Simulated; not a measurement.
Md2+, configuration [Rn] 5f12 7p1 (not the ground configuration).

All-electron calculation, scalar-relativistic Kohn-Sham, OLYP, spin-unpolarised, spherical densities, point nucleus. Program: a radial shooting solver on a logarithmic mesh with Libxc functionals.

Energy parts (hartree):
| part | energy |
|---|---|
| total | -35663.8849 |
| kinetic | 44103.3393 |
| electron-nucleus | -92206.9203 |
| Hartree | 13011.8123 |
| exchange-correlation | -572.1162 |

Orbitals (lengths in bohr, moments of r in powers of bohr; r(90%) holds 90 % of the orbital's charge):
orbital  occ.  eigenvalue (hartree)   <1/r>  r(90%)
1s          2             -5391.136   148.1  0.0221
2s          2             -1047.107   34.91  0.0776
2p          6             -835.2793   27.27  0.0779
3s          2             -272.6479   12.70   0.188
3p          6             -215.1580   10.60   0.202
3d         10             -172.9462   9.715   0.190
4s          2             -73.69033   5.566   0.392
4p          6             -55.01376   4.741   0.433
4d         10             -38.92396   4.275   0.457
4f         14             -22.74756   3.937   0.458
5s          2             -17.65357   2.583   0.781
5p          6             -11.64482   2.180   0.896
5d         10              -6.09958   1.834    1.06
6s          2              -3.12123   1.099    1.72
6p          6              -1.71550  0.8473    2.20
5f         12              -1.05576   1.288    1.63
7s          0              -0.67846  0.4125    4.35
6d          0              -0.61003  0.5302    3.64
7p          1              -0.44385  0.3065    5.79
6f          0              -0.19420  0.1855    9.14

The highest occupied level is 7p at -12.078 eV. The configuration is held as typed, so some empty levels lie below it. Summed over all electrons, <r^2> = 65.68 bohr^2, which gives a Langevin (diamagnetic) susceptibility term of -52 x 10^-6 cm^3/mol. The density falls to 0.001 e/bohr^3 at r = 4.56 bohr.

Time and hardware: the run behind this needed 0.24 s (wall time) on one thread (processor not recorded).
